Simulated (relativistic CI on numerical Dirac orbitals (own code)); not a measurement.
Fl: q coefficients and field-shift factors

Computed by Dirac-Coulomb-Breit CI, orbitals from a KLI potential per configuration, valence Slater integrals scaled by 0.85, P86 correlation energy added to each configuration, derivatives by finite differences, QED left out (own radial code, finite nucleus).

CI space (outside the closed core [Rn] 5f14 6d10 7s2): 7p², 7p7d, 7p8s, 7p8p, 7p8d, 7p6f, 7p7f, 7d². Levels of other configurations are missing.

With x = (α/α₀)² − 1 an excitation energy changes as ω = ω₀ + qx; K = 2q/ω₀ is the relative enhancement. Terms are leading LS components, so labels can repeat. The field-shift factor is F = δν/δ⟨r²⟩ for the transition from the lowest level.

Lowest level 7p² ³P0.

| Level | ω₀ (cm⁻¹) | q (cm⁻¹) | F (GHz/fm²) |
| --- | --- | --- | --- |
| 7p² ³P1 | 27471.5 | 71290 | -133 |
| 7p² ¹D2 | 30516.9 | 69180 | -123 |
| 7p8s ³P°0 | 44423.2 | 46400 | 89.7 |
| 7p8s ³P°1 | 44814.7 | 46470 | 84.8 |

Correlation outside the listed configurations is missing or only estimated: errors of thousands of cm⁻¹ between configurations and terms are usual at this charge. Rates and lifetimes follow the computed energies and can be off by large factors. The fine structure of a lone outer electron comes out too small, for d and f at times inverted, and misplaced configurations move strength between like terms.

Task: Which transition from the lowest level has the largest |K|?

Result: 7p² ³P1 at 27471.5 cm⁻¹, K = 5.19.
